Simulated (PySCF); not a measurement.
The aim was a calculation of silanone (H$_{2}$OSi), singlet, geometry from GFN2-xTB with PySCF with MP2/def2-SVP.

Here is a job for PySCF.
```python
from pyscf import gto, scf, mp

mol = gto.Mole()
mol.atom = '''
Si
O  1 1.503998
H  1 1.456109 2 124.863639
H  1 1.456109 3 1.924622 2 -179.999999
'''
mol.basis = 'def2-svp'
mol.verbose = 4
mol.build()

mf = scf.RHF(mol)
mf.kernel()

pt = mp.MP2(mf)
pt.kernel()
print('E(MP2) = %.10f' % pt.e_tot)
mf.analyze()
```

The log (banner, timings and long lists left out):

```
PySCF version 2.14.0

[INPUT] verbose = 4
[INPUT] num. atoms = 4
[INPUT] num. electrons = 24
[INPUT] charge = 0
[INPUT] spin (= nelec alpha-beta = 2S) = 0
[INPUT] symmetry False subgroup None
[INPUT] Mole.unit = angstrom
[INPUT] Symbol           X                Y                Z      unit          X                Y                Z       unit  Magmom
[...]
nuclear repulsion = 63.6147886690177
number of shells = 20
number of NR pGTOs = 74
number of NR cGTOs = 42
basis = def2-svp
ecp = {}

******** <class 'pyscf.scf.hf.RHF'> ********
method = RHF
initial guess = minao
damping factor = 0
level_shift factor = 0
DIIS = <class 'pyscf.scf.diis.CDIIS'>
diis_start_cycle = 1
diis_space = 8
diis_damp = 0
SCF conv_tol = 1e-09
SCF conv_tol_grad = None
SCF max_cycles = 50
direct_scf = True
direct_scf_tol = 1e-13
Set gradient conv threshold to 3.16228e-05
Initial guess from minao.
init E= -355.618255138667
[...]
cycle= 1 E= -355.192465326296  delta_E= 0.426  |g|= 0.818  |ddm|= 3.38
[...]
cycle= 2 E= -355.200339871752  delta_E= -0.00787  |g|= 0.886  |ddm|= 15.5
[...]
cycle= 3 E= -355.365732330353  delta_E= -0.165  |g|= 0.0543  |ddm|= 11.6
[...]
cycle= 4 E= -355.36715300094  delta_E= -0.00142  |g|= 0.0103  |ddm|= 0.753
[...]
cycle= 5 E= -355.367228948905  delta_E= -7.59e-05  |g|= 0.00283  |ddm|= 0.219
[...]
cycle= 6 E= -355.367237676214  delta_E= -8.73e-06  |g|= 0.000753  |ddm|= 0.18
[...]
cycle= 7 E= -355.367238423393  delta_E= -7.47e-07  |g|= 0.00029  |ddm|= 0.088
[...]
cycle= 8 E= -355.367238545877  delta_E= -1.22e-07  |g|= 7.64e-05  |ddm|= 0.035
[...]
cycle= 9 E= -355.367238553126  delta_E= -7.25e-09  |g|= 2.12e-05  |ddm|= 0.00115
[...]
cycle= 10 E= -355.367238553766  delta_E= -6.4e-10  |g|= 9.29e-06  |ddm|= 0.00193
[...]
Extra cycle  E= -355.367238553846  delta_E= -7.95e-11  |g|= 5.68e-06  |ddm|= 0.000253
converged SCF energy = -355.367238553846

******** <class 'pyscf.mp.mp2.RMP2'> ********
nocc = 12, nmo = 42
E(RMP2) = -355.671226440052  E_corr = -0.303987886206255
E(SCS-RMP2) = -355.665960459989  E_corr = -0.298721906143125
E_corr(same-spin) = -0.0762271815050544
E_corr(oppo-spin) = -0.227760704701201
E(MP2) = -355.6712264401
**** SCF Summaries ****
Total Energy =                        -355.367238553845823
Nuclear Repulsion Energy =              63.614788669017656
One-electron Energy =                 -612.834238045814118
Two-electron Energy =                  193.852210822950610
Two-electron Coulomb Energy =          223.403908812660433
DFT Exchange-Correlation Energy =      -29.551697989709822
HOMO-LUMO gap [eV] =                    11.389585107166669
**** MO energy ****
[...]
 ** Mulliken pop on meta-lowdin orthogonal AOs  **
 ** Mulliken pop  **
 ** Mulliken atomic charges  **
charge of    0Si =      0.68328
charge of    1O =     -0.76913
charge of    2H =      0.03321
charge of    3H =      0.05263
Dipole moment(X, Y, Z, Debye): -4.00475,  0.00000,  2.87285
```

Q: What went wrong, and how is it mended?

A: The angle in row 4 of the Z-matrix is in radians. The run ends without an error, but with the wrong result: -355.67123 Eh against -365.07431 Eh for the correct input (9.40 Eh). Signs: nuclear repulsion 63.61 Eh in place of 53.03 Eh; MP2 correlation energy -0.3040 Eh in place of -0.2991 Eh. Mend: give it in degrees.
```diff
 H  1 1.456109 2 124.863639
-H  1 1.456109 3 1.924622 2 -179.999999
+H  1 1.456109 3 110.272722 2 -179.999999
 '''
```
